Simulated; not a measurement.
Calculated with an electronic-structure code (gas phase, PBE0-D4/def2-TZVP geometries, no zero-point term in ΔE). CCSD(T)/CBS adds triple-zeta CCSD(T) − MP2 to the extrapolated MP2 energy (def2 sets, frozen cores). Functionals use def2-TZVPP. B3LYP here is the variant with VWN-RPA as its local correlation; programs differ in this. HSE06 is defined as in plane-wave codes. For Se outer-core shells are correlated without core-valence functions, which leaves a few kJ/mol of doubt a bond. Scalar relativity is left out up to krypton. Each species was taken in one conformer, which may not be the lowest.

Consider the cleavage of the B–B bond: `BBC[SiH3]` + `O=C[SeH]` → `B[Se]C=O` + `BC[SiH3]`.

`BBC[SiH3]`:

Cartesian coordinates in Å:
```
B 1.326 1.076 1.374
B 1.097 0.090 0.081
C 0.035 -1.017 -0.106
Si -1.476 -0.196 -0.895
H 0.741 2.116 1.508
H 2.143 0.827 2.219
H 1.818 0.319 -0.863
H -0.340 -1.470 0.817
H 0.329 -1.801 -0.811
H -1.106 0.508 -2.151
H -2.486 -1.238 -1.213
H -2.080 0.787 0.041
```

`O=C[SeH]`:

```xyz
5

O     0.814   -1.560    0.264
C     0.425   -0.437    0.212
Se   -1.141    0.085   -0.784
H     0.916    0.411    0.722
H    -1.013    1.500   -0.413
```

`B[Se]C=O`:

```xyz
7

B    -0.032    0.699    1.241
Se   -1.249    0.366   -0.176
C    -0.027   -0.698   -1.278
O    -0.324   -1.167   -2.324
H    -0.404    1.349    2.165
H     1.072    0.249    1.167
H     0.964   -0.798   -0.795
```

`BC[SiH3]`:

```xyz
10

B    -1.169   -0.940   -0.295
C    -0.683    0.421    0.212
Si    1.208    0.398    0.078
H    -1.380   -1.118   -1.461
H    -1.274   -1.869    0.454
H    -0.878    0.617    1.271
H    -0.985    1.277   -0.398
H     1.636    0.236   -1.335
H     1.739    1.687    0.593
H     1.786   -0.710    0.881
```

| level | ΔE (kJ/mol) | difference from CCSD(T)/CBS |
| --- | --- | --- |
| LDA (SPW92) | -92.3 | 12.0 |
| PBE-D4 | -92.0 | 12.3 |
| revPBE-D4 | -91.9 | 12.4 |
| BLYP-D4 | -91.7 | 12.6 |
| r2SCAN-D4 | -94.5 | 9.8 |
| B97M-V | -86.4 | 17.9 |
| PBE0-D4 | -94.5 | 9.8 |
| r2SCANh-D4 | -95.8 | 8.5 |
| r2SCAN0-D4 | -97.3 | 7.0 |
| HSE06-D4 | -94.6 | 9.7 |
| BHLYP-D4 | -96.2 | 8.1 |
| CAM-B3LYP-D4 | -93.2 | 11.1 |
| ωB97X-V | -94.0 | 10.3 |
| B2PLYP | -101.0 | 3.3 |
| PBE-QIDH | -103.0 | 1.3 |
| PBE | -91.9 | 12.4 |
| revPBE | -90.6 | 13.7 |
| BLYP | -91.0 | 13.3 |
| r2SCAN | -94.8 | 9.5 |
| PBE0 | -94.5 | 9.8 |
| B3LYP | -93.3 | 11.0 |
| r2SCANh | -96.0 | 8.3 |
| BHLYP | -95.7 | 8.6 |
| CAM-B3LYP | -93.3 | 11.0 |
| LC-ωPBE | -92.0 | 12.3 |
| RPA@PBE/def2-TZVPP | -106.0 | -1.7 |
| HF/def2-SVP | -95.5 | 8.8 |
| MP2/def2-SVP | -110.2 | -5.9 |
| CCSD/def2-SVP | -100.2 | 4.1 |
| CCSD(T)/def2-SVP | -103.4 | 0.9 |
| HF/def2-TZVPP | -95.5 | 8.8 |
| MP2/def2-TZVPP | -112.6 | -8.3 |
| SCS-MP2/def2-TZVPP | -108.1 | -3.8 |
| CCSD/def2-TZVPP | -101.1 | 3.2 |
| CCSD(T)/def2-TZVPP | -104.5 | -0.2 |
| HF/def2-QZVPP | -94.8 | 9.5 |
| SCS-MP2/def2-QZVPP | -107.6 | -3.3 |
| HF/CBS(def2) | -94.7 | 9.6 |
| MP2/CBS(def2) | -112.4 | -8.1 |
| CCSD/CBS(def2) | -100.9 | 3.4 |
| CCSD(T)/CBS | -104.3 | 0 |

Largest T1 diagnostic among the species: 0.016.

From BLYP to BHLYP (50 % exact exchange), in def2-TZVPP and without D4, ΔE moves by −4.8 kJ/mol. Leaving LDA and LC-ωPBE aside and taking each functional with its dispersion term where it has one, the values spread over 16.7 kJ/mol, from PBE-QIDH to B97M-V. In def2-TZVPP, CCSD(T) changes the Hartree–Fock value by −9.1 kJ/mol (the triples alone add −3.4 kJ/mol) and MP2 changes it by −17.1 kJ/mol.

CCSD(T)/CBS has its own doubt, a few kJ/mol and more with outer-core shells, so smaller differences from it don't rank the levels.

Wall times of runs on species here (5 to 12 atoms): revPBE-D4/def2-TZVPP single point (4 runs), 2 to 3.3 s each; PBE-D4/def2-TZVPP single point (4 runs), 2.5 to 4.3 s each; CAM-B3LYP-D4/def2-TZVPP single point (4 runs), 3.1 to 5.5 s each; r2SCAN-D4/def2-TZVPP single point (4 runs), 4.7 to 8 s each; MP2/def2-QZVPP single point (4 runs), 16 to 35 s each; PBE0-D4/def2-TZVP vibrational analysis (4 runs), 69 s to 3.5 min each. They ran on 2 threads of Arm Neoverse N1 or Arm Neoverse V1. The hosts were shared, and the program was a development build.
